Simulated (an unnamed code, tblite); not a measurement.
Cost and result up the ladder for ZnMe(SMe) (C2H6SZn) (10 atoms). The state is a singlet with charge 0. Geometry: PBE-D4/def2-SVP.

```csv
atom,x (Å),y (Å),z (Å)
Zn1,0.428,0.417,-0.669
C2,0.632,-0.633,-2.287
H3,-0.355,-0.893,-2.722
H4,1.179,-1.576,-2.086
H5,1.202,-0.064,-3.051
S6,0.218,1.637,1.143
C7,-0.684,0.448,2.228
H8,-1.672,0.164,1.816
H9,-0.855,0.966,3.192
H10,-0.094,-0.467,2.435
```

The unnamed code on 4 threads of Arm Neoverse V1 on a shared host; xTB runs through tblite. Times are rough, summed over both states, and most runs start from the orbitals of an earlier one. PBE0-D4/def2-TZVP serves as the yardstick here, not as an exact answer. The other state is a triplet.

The xTB rows come from tblite.

xTB has no spin-polarisation term.

```tsv
level	functions	wall time
GFN2-xTB	27	-
GFN1-xTB	33	-
PBE-D4/def2-TZVP	183	5.2 s
PBE0-D4/def2-TZVP (with forces)	183	10 s
r2SCAN-D4/def2-TZVP	183	12 s
```

Task: Estimate what each level gives for the vertical triplet (eV).

Result: 
| level | vertical triplet (eV) | difference from PBE0-D4/def2-TZVP (eV) |
| --- | --- | --- |
| GFN2-xTB | 4.59 | 0.20 |
| GFN1-xTB | 4.93 | 0.54 |
| PBE-D4/def2-TZVP | 4.24 | -0.15 |
| PBE0-D4/def2-TZVP (with forces) | 4.39 | 0.00 |
| r2SCAN-D4/def2-TZVP | 4.26 | -0.13 |
